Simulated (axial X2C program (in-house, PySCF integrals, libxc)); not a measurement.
Curves of ThO⁻ by EOM-EA-CCSD

Calculated with an in-house all-electron X2C program for linear molecules (integrals from PySCF): two-component X2C with atomic mean-field Coulomb and Gaunt terms, Gaussian nuclei, basis Th dyall-cv3z, O dyall-av3z with contracted cores.

Energies in eV from the lowest point of the lowest state; states are followed by energy order within each Ω. Reference: ThO, 18 electrons correlated in 84 virtual spinors with an MP2 remainder; levels at this size can be off by some tenths of an eV. Masses 232.038 and 15.995 u.

| R (Å) | (1)Ω=3/2 | (1)Ω=1/2 | (1)Ω=5/2 |
| --- | --- | --- | --- |
| 1.678 | 1.1376 | 1.1301 | 1.3603 |
| 1.751 | 0.4271 | 0.4757 | 0.6598 |
| 1.824 | 0.0817 | 0.1813 | 0.3242 |
| 1.906 | 0.0000 | 0.1490 | 0.2534 |
| 1.988 | 0.1507 | 0.3396 | 0.4146 |

T1 of the reference reaches 0.028 (Lee–Taylor). Curves followed by order can swap character. Number of frozen shells: Th 5 s, 4 p, 3 d, 1 f; O 1 s. Roots with under 60 % one-particle weight at any point are counted in the labels but not shown, and the list ends where the roots sought for some Ω run out; states that need a further excitation are missing and may lie low or lowest. Curves with a minimum but no constants failed the fit check.

Timing: 6 timed runs behind this (inputs of 2 atoms) took 41 s to 6.1 min of wall time each (median 47 s), on one thread of Arm Neoverse N1. The hosts were shared, so the times are rough.
